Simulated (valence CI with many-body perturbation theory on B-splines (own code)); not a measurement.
Fl³³⁺: calculated level list

Computed by relativistic CI+MBPT: three valence electrons over a frozen Dirac-Fock core [Xe] 4f14 5d10, radial functions for each j: 8 s, 8 p, 9 d, 9 f, 6 g, 3 h, 2 i, with the one-electron correlation potential Σ1, the two-electron term Σ2, the three-electron term Σ3, Breit, model QED; selected CI, second order for the rest, scaled by the run's own slope (own B-spline code, finite nucleus).

The last digits are not significant, and no measured levels were compared; by estimate large intervals hold to a few tenths of a per cent, small ones and those within an open d or f shell to about a per cent. The start configuration was taken from a lighter ion of the sequence.

Levels 46 to 62 of 62, with energies above the lowest level, (5f5/2^3) J=9/2. "Leading %" is the weight of the configuration and term that name the level; weights of strongly mixed levels are sums over their largest components and can fall short. In the jj column 3d3/2^4 stands for four electrons in 3d with j = 3/2. Lifetimes count E1, E2, E3, M1 and M2 decay at the calculated energies, and are blank where another channel may lead or the interval is too uncertain; long ones can be off by a factor of two.

```
No.  Configuration  Term     J  E (eV)  Leading %              Leading jj  Second component  Lifetime
 46            5f3   2F°   5/2  33.098         47    5f5/2 5f7/2^2 (69 %)      40 % 5f3 2D°   73.2 μs
 47         5f2 6s    4F   5/2  33.154         55   5f5/2 5f7/2 6s (97 %)    32 % 5f2 6s 2F   1.20 μs
 48         5f2 6s    2F   7/2  33.717         43   5f5/2 5f7/2 6s (98 %)    40 % 5f2 6s 2G    660 ns
 49            5f3   2H°  11/2  33.889         52          5f7/2^3 (96 %)      32 % 5f3 4G°   48.4 μs
 50            5f3   2D°   3/2  34.003         44          5f7/2^3 (98 %)      38 % 5f3 2P°          
 51         5f2 6s    2I  13/2  35.284         57   5f5/2 5f7/2 6s (90 %)    43 % 5f2 6s 4H   1.57 μs
 52         5f2 6s    4P   3/2  35.666         62   5f5/2 5f7/2 6s (97 %)    18 % 5f2 6s 2D    984 ns
 53         5f2 6s    4P   5/2  35.668         49  5f5/2 5f7/2 6s (100 %)    35 % 5f2 6s 2F    781 ns
 54         5f2 6s    2I  11/2  36.225         71   5f5/2 5f7/2 6s (97 %)    27 % 5f2 6s 2H   1.03 μs
 55         5f2 6s    2P   3/2  37.244         42   5f5/2 5f7/2 6s (95 %)    33 % 5f2 6s 4P    286 ns
 56         5f2 6s    2P   1/2  38.424         74   5f5/2 5f7/2 6s (97 %)    24 % 5f2 6s 4P    271 ns
 57            5f3   2F°   5/2  38.620         65          5f7/2^3 (70 %)      24 % 5f3 2D°   35.4 μs
 58            5f3   2F°   7/2  40.126         63          5f7/2^3 (89 %)      20 % 5f3 2G°   18.1 μs
 59         5f2 6s    4H  13/2  42.513         57       5f7/2^2 6s (90 %)    43 % 5f2 6s 2I   1.05 μs
 60         5f2 6s    4F   9/2  42.719         53       5f7/2^2 6s (99 %)    43 % 5f2 6s 2G   1.28 μs
 61         5f2 6s    2H  11/2  44.077         59       5f7/2^2 6s (96 %)    28 % 5f2 6s 2I    449 ns
 62         5f2 6s    2F   7/2  44.149         55       5f7/2^2 6s (99 %)    32 % 5f2 6s 2G    532 ns
```

Time and hardware: the calculation behind this took 2.9 min of wall time on one thread of Intel Xeon at 2.3 GHz. The host was shared, so the time is rough.
